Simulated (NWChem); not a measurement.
Isomers of C$_{4}$H$_{3}$NO, each optimised at PBE0/def2-SVP with NWChem, gas phase unless a solvent is named. Flexible species stand in one conformer each, which need not be the lowest.  Relative energies count from the lowest isomer at each level and are electronic, without zero-point energy, on those geometries.

A: C#C/C=N/C=O
B: C(C1=CCO1)#N
C: O=C1C=CC=N1

**Question.** Rank them by relative energy, PBE0/def2-SVP (kcal/mol), lowest first.

**Answer.** C (0.0), B (31.5), A (38.6)
